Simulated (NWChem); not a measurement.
System: CH₅AlAsF; SMILES [Al]([F])([AsH2])[CH3]

NWChem input:

```
start job
memory heap 200 mb stack 900 mb global 1100 mb
geometry units angstroms noautosym nocenter noautoz
  Al    -0.049509     1.077477     0.034765
  As     0.026580    -1.346352    -0.054172
  H     -0.982000    -1.433967     1.086255
  H      1.222322    -1.360639     0.895098
  F     -1.584200     1.744777     0.071799
  C      1.458310     2.303358    -0.018877
  H      1.315813     3.061318    -0.806999
  H      2.419947     1.797327    -0.195326
  H      1.536179     2.849157     0.937013
end
basis spherical
  * library def2-tzvp
end
dft
  xc xcamb88 1.00 lyp 0.81 vwn_5 0.19 hfexch 1.00
  cam 0.33 cam_alpha 0.19 cam_beta 0.46
  iterations 150
  semidirect filesize 400000000
end
property
  efieldgrad
end
task dft property
```

Output (shortened):

```
             Northwest Computational Chemistry Package (NWChem) 7.3.0
             --------------------------------------------------------

                             Geometry "geometry" -> ""
                             -------------------------

 Output coordinates in angstroms (scale by  1.889725989 to convert to a.u.)

  No.       Tag          Charge          X              Y              Z
 ---- ---------------- ---------- -------------- -------------- --------------
    1 Al                  13.0000    -0.04950900     1.07747700     0.03476500
    2 As                  33.0000     0.02658000    -1.34635200    -0.05417200
    3 H                    1.0000    -0.98200000    -1.43396700     1.08625500
    4 H                    1.0000     1.22232200    -1.36063900     0.89509800
    5 F                    9.0000    -1.58420000     1.74477700     0.07179900
    6 C                    6.0000     1.45831000     2.30335800    -0.01887700
    7 H                    1.0000     1.31581300     3.06131800    -0.80699900
    8 H                    1.0000     2.41994700     1.79732700    -0.19532600
    9 H                    1.0000     1.53617900     2.84915700     0.93701300

 Effective nuclear repulsion energy (a.u.)     299.0572883951

                              NWChem Property Module
                              ----------------------

  itol2e modified to match energy
  convergence criterion.

                                 NWChem DFT Module
                                 -----------------

 Summary of "ao basis" -> "ao basis" (spherical)
 ------------------------------------------------------------------------------
       Tag                 Description            Shells   Functions and Types
 ---------------- ------------------------------  ------  ---------------------
 Al                        def2-tzvp                13       37   5s5p2d1f
 As                        def2-tzvp                16       48   6s5p4d1f
 H                         def2-tzvp                 4        6   3s1p
 F                         def2-tzvp                11       31   5s3p2d1f
 C                         def2-tzvp                11       31   5s3p2d1f

  itol2e modified to match energy
  convergence criterion.

            General Information
            -------------------
          SCF calculation type: DFT
          Wavefunction type:  closed shell.
          No. of atoms     :     9
          No. of electrons :    66
           Alpha electrons :    33
            Beta electrons :    33
          Charge           :     0
          Spin multiplicity:     1
          Use of symmetry is: off; symmetry adaption is: off
          Maximum number of iterations: 150
          AO basis - number of functions:   177
                     number of shells:    71
          Convergence on energy requested:  1.00D-07
          Convergence on density requested:  1.00D-05
          Convergence on gradient requested:  5.00D-04

              XC Information
              --------------
                     Hartree-Fock (Exact) Exchange  1.000
                   CAM-Becke88 Exchange Functional  1.000
                      VWN V Correlation Functional  0.190 local
              Lee-Yang-Parr Correlation Functional  0.810

           Range-Separation Parameters
           ---------------------------
           Alpha           :  0.19
           Beta            :  0.46
           Gamma           :  0.33
           Short-Range HF  :     F

[...]

          -----------------------
          Electric field gradient
          -----------------------

 1 a.u. = 0.324123 10**(16) esu/cm**3  ( or statvolts/cm**2 ) = 0.97174 10**(22) v/m**2

 ------------------------------------------------------------
   Atom      X         Y         Z
 ------------------------------------------------------------
    1 Al  -0.09356   2.03614   0.06570
 ------------------------------------------------------------

 Electric field gradient in molecular frame (a.u.)
         XX             YY             ZZ             XY             XZ             YZ
 ------------------------------------------------------------------------------------------
        0.598748       0.601022      -1.199770       0.257340      -0.052590       0.006092

 Principal components (a.u.) and orientation
 of principal axis w.r.t. absolute frame                      Asymmetry parameter eta
 --------------------------------------------------------------------------------------
       -1.201412       0.857751       0.343660                       0.427906

        0.030301       0.706365       0.707199
       -0.007705       0.707668      -0.706503
        0.999511      -0.015959      -0.026886

 ------------------------------------------------------------
   Atom      X         Y         Z
 ------------------------------------------------------------
    2 As   0.05023  -2.54424  -0.10237
 ------------------------------------------------------------

 Electric field gradient in molecular frame (a.u.)
         XX             YY             ZZ             XY             XZ             YZ
 ------------------------------------------------------------------------------------------
       -1.756602       1.189541       0.567062      -0.007015       0.108790       0.971980

 Principal components (a.u.) and orientation
 of principal axis w.r.t. absolute frame                      Asymmetry parameter eta
 --------------------------------------------------------------------------------------
        1.899833      -1.762761      -0.137073                       0.855700

        0.016006       0.998265       0.056664
        0.807233       0.020540      -0.589875
        0.590016      -0.055183       0.805504

 ------------------------------------------------------------
   Atom      X         Y         Z
 ------------------------------------------------------------
    3 H   -1.85571  -2.70980   2.05272
 ------------------------------------------------------------

 Electric field gradient in molecular frame (a.u.)
         XX             YY             ZZ             XY             XZ             YZ
 ------------------------------------------------------------------------------------------
       -0.030012       0.080505      -0.050493      -0.008442       0.112343       0.014556

 Principal components (a.u.) and orientation
 of principal axis w.r.t. absolute frame                      Asymmetry parameter eta
 --------------------------------------------------------------------------------------
       -0.154213       0.082891       0.071323                       0.075014

       -0.671786       0.196931       0.714088
       -0.069894       0.942860      -0.325775
        0.737441       0.268761       0.619636

 ------------------------------------------------------------
   Atom      X         Y         Z
 ------------------------------------------------------------
    4 H    2.30985  -2.57123   1.69149
 ------------------------------------------------------------

 Electric field gradient in molecular frame (a.u.)
         XX             YY             ZZ             XY             XZ             YZ
 ------------------------------------------------------------------------------------------
       -0.070139       0.080634      -0.010495       0.000549      -0.109205       0.006257

 Principal components (a.u.) and orientation
 of principal axis w.r.t. absolute frame                      Asymmetry parameter eta
 --------------------------------------------------------------------------------------
       -0.153597       0.082867       0.070730                       0.079018

        0.794453      -0.242880      -0.556645
       -0.018080       0.906687      -0.421417
        0.607056       0.344860       0.715929

 ------------------------------------------------------------
   Atom      X         Y         Z
 ------------------------------------------------------------
    5 F   -2.99370   3.29715   0.13568
 ------------------------------------------------------------

 Electric field gradient in molecular frame (a.u.)
         XX             YY             ZZ             XY             XZ             YZ
 ------------------------------------------------------------------------------------------
       -0.352817       0.301364       0.051454       0.373016       0.002304      -0.013747

 Principal components (a.u.) and orientation
 of principal axis w.r.t. absolute frame                      Asymmetry parameter eta
 --------------------------------------------------------------------------------------
       -0.521946       0.470707       0.051240                       0.803659

        0.910704       0.412378       0.023736
       -0.412838       0.910595       0.019538
       -0.013557      -0.027592       0.999527

 ------------------------------------------------------------
   Atom      X         Y         Z
 ------------------------------------------------------------
    6 C    2.75581   4.35272  -0.03567
 ------------------------------------------------------------

 Electric field gradient in molecular frame (a.u.)
         XX             YY             ZZ             XY             XZ             YZ
 ------------------------------------------------------------------------------------------
        0.053536       0.028593      -0.082129       0.101748       0.000157      -0.002785

[...]
```

Level: CAM-B3LYP/def2-TZVP. Coordinates come from a PBE0/def2-SVP optimisation. NWChem prints the field gradient with the sign opposite to the second derivative of the potential.
